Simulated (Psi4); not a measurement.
H₇Ge₃, charge +1, singlet, geometry from GFN2-xTB (a state made from the parent by changing its charge), atoms displaced at random by about 0.08 Å a coordinate; Psi4 with B3LYP/STO-3G, gradient.

Here is a job for Psi4.
```
memory 2 GB

molecule {
1 1
Ge    2.09754605    0.46643117   -0.14829039
Ge    0.12128271   -0.90044825   -0.29672251
Ge   -2.15258858    0.36140740    0.19624671
H     3.23114971    0.61516693    1.06147992
H     2.71943590    1.59184524   -1.19822440
H     0.22908392   -1.14038497   -1.78907918
H     0.59482235   -2.04779109    0.55693466
H    -3.23547919   -0.74954918    0.20254645
H    -2.34192975    1.39163384   -0.33170197
H    -1.83215327    0.65491664    1.88169218
symmetry c1
no_reorient
no_com
}

set {
  basis sto-3g
}

gradient('b3lyp')
print_variables()
```

Output, abridged:

```
gradient() will perform analytic gradient computation.

   => Loading Basis Set <=

    Name: STO-3G
    Role: ORBITAL
    Keyword: BASIS

         ---------------------------------------------------------
                                   SCF
               by Justin Turney, Rob Parrish, Andy Simmonett
                          and Daniel G. A. Smith
                              RKS Reference
         ---------------------------------------------------------

  ==> Geometry <==

    Molecular point group: c1
    Full point group: C1

    Geometry (in Angstrom), charge = 1, multiplicity = 1:

       Center              X                  Y                   Z               Mass
    ------------   -----------------  -----------------  -----------------  -----------------
         GE           2.097546050000     0.466431170000    -0.148290390000    73.921177761000
         GE           0.121282710000    -0.900448250000    -0.296722510000    73.921177761000
         GE          -2.152588580000     0.361407400000     0.196246710000    73.921177761000
         H            3.231149710000     0.615166930000     1.061479920000     1.007825032230
         H            2.719435900000     1.591845240000    -1.198224400000     1.007825032230
         H            0.229083920000    -1.140384970000    -1.789079180000     1.007825032230
         H            0.594822350000    -2.047791090000     0.556934660000     1.007825032230
         H           -3.235479190000    -0.749549180000     0.202546450000     1.007825032230
         H           -2.341929750000     1.391633840000    -0.331701970000     1.007825032230
         H           -1.832153270000     0.654916640000     1.881692180000     1.007825032230

  Running in c1 symmetry.

  Rotational constants: A =      0.14973  B =      0.02333  C =      0.02071 [cm^-1]
  Rotational constants: A =   4488.81868  B =    699.43106  C =    620.80669 [MHz]
  Nuclear repulsion =  699.723475728876792

  Charge       = 1
  Multiplicity = 1
  Electrons    = 102
  Nalpha       = 51
  Nbeta        = 51

  ==> Algorithm <==

  SCF Algorithm Type is DF.
  DIIS enabled.
  MOM disabled.
  Fractional occupation disabled.
  Guess Type is SAD.
  Energy threshold   = 1.00e-08
  Density threshold  = 1.00e-08
  Integral threshold = 1.00e-12

  ==> Primary Basis <==

  Basis Set: STO-3G
    Blend: STO-3G
    Number of shells: 31
    Number of basis functions: 61
    Number of Cartesian functions: 64
    Spherical Harmonics?: true
[...]
  @DF-RKS Final Energy: -6163.07141973740454
    Total Energy =                      -6163.0714197374036303
[...]

   => Composite Functional: B3LYP <=

    B3LYP Hyb-GGA Exchange-Correlation Functional

    P. J. Stephens, F. J. Devlin, C. F. Chabalowski, and M. J. Frisch,  J. Phys. Chem. 98, 11623 (1994) (10.1021/j100096a001)

    Deriv               =              1
    GGA                 =           TRUE
    Meta                =          FALSE

    Exchange Hybrid     =           TRUE
    MP2 Hybrid          =          FALSE

   => Exchange Functionals <=

    0.0800   Slater exchange
    0.7200         Becke 88

   => Exact (HF) Exchange <=

    0.2000               HF

   => Correlation Functionals <=

    0.1900   Vosko, Wilk & Nusair (VWN5_RPA)
    0.8100   Lee, Yang & Parr

   => LibXC Density Thresholds  <==

    XC_HYB_GGA_XC_B3LYP:  1.00E-15

   => Molecular Quadrature <=

    Radial Scheme          =       TREUTLER
    Pruning Scheme         =           NONE
    Nuclear Scheme         =       TREUTLER

    Blocking Scheme        =         OCTREE
    BS radius alpha        =              1
    Pruning alpha          =              1
    Radial Points          =             75
    Spherical Points       =            302
    Total Points           =         212358
    Total Blocks           =           1638
    Max Points             =            256
    Max Functions          =             50
    Weights Tolerance      =       1.00E-15

  -Total Gradient:
     Atom            X                  Y                   Z
    ------   -----------------  -----------------  -----------------
       1       -0.038470958119    -0.037579161986    -0.008264989176
       2       -0.015523602323    -0.014746610603     0.014859771866
       3       -0.033563385756     0.126334733133    -0.126547687834
       4        0.045329935404     0.011387377845     0.042642651252
       5        0.028038462800     0.044099667477    -0.034570253064
       6        0.004948359539    -0.000551865513    -0.036092981127
       7        0.018156410801    -0.025865856956     0.020157948605
       8       -0.033747240472    -0.029286002650     0.003916621149
       9        0.009848355538    -0.085873705541     0.053579843838
      10        0.014847323653     0.012018510543     0.070308475566

  Variable Map:
  ----------------------------------------------------------------------------
[...]
  Array Variable Map:
  ----------------------------------------------------------------------------
[...]
[...]
```
